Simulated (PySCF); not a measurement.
## Radial density of Ra⁺ (radium, charge +1)

B3LYP, [Rn] 6d1, 2D determinant (an excited configuration). Computed with PySCF 2.14 in aug-cc-pwCVTZ-X2C, with the spin-free X2C one-electron Hamiltonian (Gaussian nucleus).

```
r (bohr)  4πr²ρ (e/bohr)  4πr²(ρα − ρβ)
  0.0181           109.6        -0.0005
  0.0305           143.4        -0.0003
  0.0513           165.7         0.0036
  0.0863           135.1         0.0088
   0.145           153.0         0.0005
   0.244           98.40         0.0116
   0.410           86.21         0.0024
   0.690           34.34         0.0395
    1.16           14.75        -0.0081
    1.95           5.843         0.1596
    3.29           1.070         0.3114
    5.53          0.1030         0.0954
    9.30        0.003127         0.0031
```

Densities and radii are taken from the X2C orbitals without a picture-change correction, which distorts them close to the nucleus.

Spin-orbit coupling, absent here, splits the open shell strongly.

Question: Where is the radial spin density 4πr²(ρα − ρβ) most negative, and why is it negative at all?

Answer: Around r = 1.16 bohr, down to -0.0081 e/bohr: exchange with the open shell polarises the paired shells in an unrestricted calculation.
